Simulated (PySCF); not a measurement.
Precursor series Zn N(CH3)2-H. All species are isolated molecules in the gas phase. One relaxed conformer stands for each flexible species; it need not be the lowest.

The HOMO–LUMO gap from two functionals at the same geometries (PBE-D3(BJ)/def2-SVP), both in PySCF: PBE-D3(BJ)/def2-TZVP and TPSSh-D3(BJ)/def2-TZVP. 

```csv
species,PBE-D3(BJ)/def2-TZVP (eV)
0 of 2 N(CH3)2 replaced by H,3.40
1 of 2 N(CH3)2 replaced by H ([Zn(N(CH3)2)(H)]),3.43
2 of 2 N(CH3)2 replaced by H ([Zn(H)2]),5.45
```

Problem. What does TPSSh-D3(BJ)/def2-TZVP give for each?

Solution. 
- 0 of 2 N(CH3)2 replaced by H: 4.47
- 1 of 2 N(CH3)2 replaced by H ([Zn(N(CH3)2)(H)]): 4.45
- 2 of 2 N(CH3)2 replaced by H ([Zn(H)2]): 6.56
Over these rows, drawn at random from the members with no instability flagged (it was tested for open shells, ions and some series alone), PBE minus TPSSh-D3(BJ): mean -1.06 eV, from -1.10 eV to -1.01 eV.
